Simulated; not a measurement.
Frontier orbitals of CH$_{4}$B$_{2}$O, SMILES `OB1BC1`.

Cartesian coordinates in Å:
```
O 0.051 -1.870 -0.027
B -0.042 -0.583 0.330
B -0.062 0.875 0.815
C 0.029 0.755 -0.668
H 0.311 -2.442 0.699
H -0.494 1.764 1.465
H -0.348 1.509 -1.356
H 0.554 -0.010 -1.258
```

The species carries charge 0 and has multiplicity 1. All single points use the PBE0-D4/def2-TZVP geometry. It is one conformer, not always the lowest. Basis def2-TZVPP.

Orbital energies of one run (eV). Highest occupied ones, from the top: -9.48, -10.33, -12.76, -13.73, -14.88, -15.55, -17.24, -19.00, -23.75, -32.34, -185.40, -187.60, -279.48, -524.02. Empty: 1.39, 2.34, 3.37, 3.47, 3.71, 4.27.

Q: Which functional gave them?
A. revPBE
B. B3LYP
C. LC-ωPBE
D. ωB97X-V

A: D. HOMO energies: ωB97X-V -9.48, B3LYP -6.93, LC-ωPBE -9.85, revPBE -5.87 eV.

B3LYP here is the variant with VWN-RPA as its local correlation; programs differ in this. LC-ωPBE has ω = 0.4 bohr⁻¹.

Wall times of runs on this molecule (8 atoms): LC-wPBE/def2-TZVPP single point, 1.6 s; PBE0-D4/def2-TZVP vibrational analysis, 60 s. They ran on 2 threads of Arm Neoverse V2. The hosts were shared, so the times are rough. The program was a development build.
